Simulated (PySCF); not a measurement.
C₅H₁₅NSi, charge +1, doublet, at a GFN2-xTB geometry (a state made from the parent by changing its charge; the spin is typed, not shown lowest); PySCF with MN12L/STO-3G.

Here is a job for PySCF.
```python
from pyscf import gto, scf, dft

mol = gto.Mole()
mol.atom = '''
    C     1.66631744   -1.07735153    0.99444772
    N     1.08480118   -0.23361964    0.01038873
    C     1.98885817    0.26785928   -0.96356728
    Si   -0.64323985    0.18076934    0.01632876
    C    -1.41705726   -1.24276067   -1.02809155
    C    -1.25298730    0.10038893    1.81315466
    C    -0.85183688    1.85416241   -0.85350801
    H     0.90054304   -1.56308807    1.59127681
    H     2.31007568   -1.83105018    0.53277412
    H     2.30686906   -0.49486115    1.66809879
    H     2.59397220   -0.53911882   -1.38678821
    H     1.45812848    0.78326833   -1.75770856
    H     2.69375754    0.97243580   -0.50549762
    H    -1.22567883   -2.20767513   -0.57103397
    H    -2.48869804   -1.08638974   -1.07851229
    H    -1.01627798   -1.24453578   -2.03602595
    H    -0.59500774    0.64115128    2.48762884
    H    -1.35343795   -0.91651183    2.18168537
    H    -2.23520954    0.55914069    1.87949676
    H    -1.85589513    2.22902150   -0.67685766
    H    -0.72426613    1.79082981   -1.93056946
    H    -0.15689027    2.59815918   -0.47390408
'''
mol.basis = 'sto-3g'
mol.charge = 1
mol.spin = 1
mol.verbose = 4
mol.build()

mf = dft.UKS(mol)
mf.xc = 'mn12l'
mf.kernel()
```

What the program printed (banner, timings and long lists left out):

```
PySCF version 2.14.0

[INPUT] verbose = 4
[INPUT] num. atoms = 22
[INPUT] num. electrons = 65
[INPUT] charge = 1
[INPUT] spin (= nelec alpha-beta = 2S) = 1
[INPUT] symmetry False subgroup None
[INPUT] Mole.unit = angstrom
[INPUT] Symbol           X                Y                Z      unit          X                Y                Z       unit  Magmom
[INPUT]  1 C      1.666317440000  -1.077351530000   0.994447720000 AA    3.148883598186  -2.035899331581   1.879233835998 Bohr   0.0
[INPUT]  2 N      1.084801180000  -0.233619640000   0.010388730000 AA    2.049977129805  -0.441477136919   0.019631854482 Bohr   0.0
[INPUT]  3 C      1.988858170000   0.267859280000  -0.963567280000 AA    3.758397241904   0.506180679123  -1.820878261792 Bohr   0.0
[INPUT]  4 Si    -0.643239850000   0.180769340000   0.016328760000 AA   -1.215547148906   0.341604544318   0.030856884354 Bohr   0.0
[INPUT]  5 C     -1.417057260000  -1.242760670000  -1.028091550000 AA   -2.677850124227  -2.348477304681  -1.942811460480 Bohr   0.0
[INPUT]  6 C     -1.252987300000   0.100388930000   1.813154660000 AA   -2.367802834558   0.189707583638   3.426365728879 Bohr   0.0
[INPUT]  7 C     -0.851836880000   1.854162410000  -0.853508010000 AA   -1.609738406004   3.503859145364  -1.612896384023 Bohr   0.0
[INPUT]  8 H      0.900543040000  -1.563088070000   1.591276810000 AA    1.701779708983  -2.953808360875   3.007077359272 Bohr   0.0
[INPUT]  9 H      2.310075680000  -1.831050180000   0.532774120000 AA    4.365410362218  -3.460183360536   1.006797173056 Bohr   0.0
[INPUT] 10 H      2.306869060000  -0.494861150000   1.668098790000 AA    4.359350728633  -0.935152043187   3.152249861818 Bohr   0.0
[INPUT] 11 H      2.593972200000  -0.539118820000  -1.386788210000 AA    4.901897032736  -1.018786918399  -2.620649909676 Bohr   0.0
[INPUT] 12 H      1.458128480000   0.783268330000  -1.757708560000 AA    2.755463481628   1.480162625745  -3.321587785204 Bohr   0.0
[INPUT] 13 H      2.693757540000   0.972435800000  -0.505497620000 AA    5.090463996582   1.837637335722  -0.955252058419 Bohr   0.0
[INPUT] 14 H     -1.225678830000  -2.207675130000  -0.571033970000 AA   -2.316197305377  -4.171901367714  -1.079097811123 Bohr   0.0
[INPUT] 15 H     -2.488698040000  -1.086389740000  -1.078512290000 AA   -4.702957702342  -2.052979073137  -2.038092850077 Bohr   0.0
[INPUT] 16 H     -1.016277980000  -1.244535780000  -2.036025950000 AA   -1.920487048626  -2.351831776422  -3.847531428007 Bohr   0.0
[INPUT] 17 H     -0.595007740000   0.641151280000   2.487628840000 AA   -1.124401670596   1.211600323614   4.700937207169 Bohr   0.0
[INPUT] 18 H     -1.353437950000  -0.916511830000   2.181685370000 AA   -2.557627052093  -1.731956348624   4.122787839270 Bohr   0.0
[INPUT] 19 H     -2.235209540000   0.559140690000   1.879496760000 AA   -4.223933861615   1.056622769200   3.551734128407 Bohr   0.0
[INPUT] 20 H     -1.855895130000   2.229021500000  -0.676857660000 AA   -3.507133511614   4.212240160767  -1.279075602714 Bohr   0.0
[INPUT] 21 H     -0.724266130000   1.790829810000  -1.930569460000 AA   -1.368664626999   3.384177876607  -3.648247543849 Bohr   0.0
[INPUT] 22 H     -0.156890270000   2.598159180000  -0.473904080000 AA   -0.296479641909   4.909809278225  -0.895548920514 Bohr   0.0

nuclear repulsion = 413.398744661387
number of shells = 38
number of NR pGTOs = 162
number of NR cGTOs = 54
basis = sto-3g
ecp = {}

******** <class 'pyscf.dft.uks.UKS'> ********
method = UKS
initial guess = minao
damping factor = 0
level_shift factor = 0
DIIS = <class 'pyscf.scf.diis.CDIIS'>
diis_start_cycle = 1
diis_space = 8
diis_damp = 0
SCF conv_tol = 1e-09
SCF conv_tol_grad = None
SCF max_cycles = 50
direct_scf = True
direct_scf_tol = 1e-13
number electrons alpha = 33  beta = 32
XC library pyscf.dft.libxc version 7.1.2
    S. Lehtola, C. Steigemann, M. J. T. Oliveira, and M. A. L. Marques,  SoftwareX 7, 1–5 (2018)
XC functionals = mn12l
    R. Peverati and D. G. Truhlar,  Phys. Chem. Chem. Phys. 14, 13171 (2012)
    R. Peverati and D. G. Truhlar,  Phys. Chem. Chem. Phys. 14, 13171 (2012)
radial grids:
    Treutler-Ahlrichs [JCP 102, 346 (1995); DOI:10.1063/1.469408] (M4) radial grids

becke partition: Becke, JCP 88, 2547 (1988); DOI:10.1063/1.454033
pruning grids: <function nwchem_prune>
grids dens level: 3
symmetrized grids: False
atomic radii adjust function: <function treutler_atomic_radii_adjust>
small_rho_cutoff = 0
Set gradient conv threshold to 3.16228e-05
tot grids = 250792
init E= -535.886226552465

cycle= 1 E= -535.736895561069  delta_E= 0.149  |g|= 0.258  |ddm|= 3.82
cycle= 2 E= -535.71957375327  delta_E= 0.0173  |g|= 0.286  |ddm|= 0.858
cycle= 3 E= -535.776705105141  delta_E= -0.0571  |g|= 0.0922  |ddm|= 0.602
cycle= 4 E= -535.782317083717  delta_E= -0.00561  |g|= 0.0145  |ddm|= 0.125
cycle= 5 E= -535.782483060092  delta_E= -0.000166  |g|= 0.00544  |ddm|= 0.0264
cycle= 6 E= -535.782503959362  delta_E= -2.09e-05  |g|= 0.000873  |ddm|= 0.00919
cycle= 7 E= -535.782504710278  delta_E= -7.51e-07  |g|= 0.00029  |ddm|= 0.00208
cycle= 8 E= -535.782504769634  delta_E= -5.94e-08  |g|= 9.35e-05  |ddm|= 0.000529
cycle= 9 E= -535.782504775864  delta_E= -6.23e-09  |g|= 3.36e-05  |ddm|= 0.000191
cycle= 10 E= -535.782504776721  delta_E= -8.57e-10  |g|= 8.64e-06  |ddm|= 5.91e-05
Extra cycle  E= -535.782504776711  delta_E= 9.78e-12  |g|= 9.98e-06  |ddm|= 3.08e-05
converged SCF energy = -535.782504776711  <S^2> = 0.75325015  2S+1 = 2.0032475
```
